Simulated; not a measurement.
The numbers below are computed, except where a source is named.
Bh+, 106 electrons, occupied as [Rn] 5f14 6d4 7s2. Level of theory: scalar-relativistic Kohn-Sham, PBE, spin-polarised, spherical densities, point nucleus; open shells are filled with parallel spins first (spin-orbit coupling, left out, can overturn this in heavy ions); hard spherical wall at 8 bohr (a radial shooting solver on a logarithmic mesh with Libxc functionals). Some entries of the table are withheld. Estimate them.

orbital  occ.  eigenvalue (eV)  <r^2> (bohr^2)  <1/r> (bohr^-1)
1s down     1        -170804.4       0.0001632            169.8
1s up       1        -170804.4       0.0001632            169.8
2s up       1        -34014.92        0.002391            39.96
2s down     1        -34014.82        0.002391            39.96
2p up       3        -26215.14        0.002397            29.46
2p down     3        -26215.05        0.002397            29.46
3s up       1        -8995.311         0.01549            14.35
3s down     1        -8995.281         0.01549            14.35
3p up       3        -6902.951         0.01808            11.50
3p down     3        -6902.921         0.01808            11.50
3d up       5        -5536.407         0.01533            10.43
3d down     5        -5536.344         0.01533            10.43
4s up       1        -2502.946         0.06955            6.273
4s down     1        -2502.869         0.06955            6.273
4p up       3        -1826.095         0.08631            5.191
4p down     3        -1826.027         0.08631            5.191
4d up       5        -1305.393         0.09308            4.661
4d down     5        -1305.311         0.09308            4.661
4f up       7        -803.4501         0.08548            4.313
4f down     7        -803.3730         0.08548            4.313
5s up       1        -621.0374          0.2742            2.942
5s down     1        -620.8483          0.2742            2.942
5p up       3        -399.7623          0.3642            2.433
5p down     3        -399.6030          0.3642            2.432
5d up       5        -214.9126          0.4779            2.063
5d down     5        -214.7592          0.4774            2.063
6s up       1        -108.0661           1.231            1.285
6s down     1        -107.1677           1.218            1.293
6p up       3         -53.7357           1.991           0.9772
6p down     3         -51.9377           1.958           0.9881
5f up       7         -45.6856          0.8190            1.572
5f down     7         -45.2467          0.8053            1.580
7s up       1         -15.7664           7.816           0.4779
6d up       4         -13.8531           4.779           0.6283
7s down     1         -13.7906           8.389           0.4602
6d down     0         -11.4796           5.069           0.6202
7p up       0          -7.2407           14.66           0.3382
7p down     0          -6.1818           15.83           0.3203
7d up       0          -0.4666           24.42           0.2651
7d down     0           0.0933           25.01           0.2659
6f up       0              (1)           23.13           0.2405
6f down     0              (2)           24.53           0.2289

Answer. 
(1) 6f up eigenvalue (eV): 1.6197
(2) 6f down eigenvalue (eV): 2.2205

The run behind this took 0.48 s of wall time on one thread (processor not recorded).
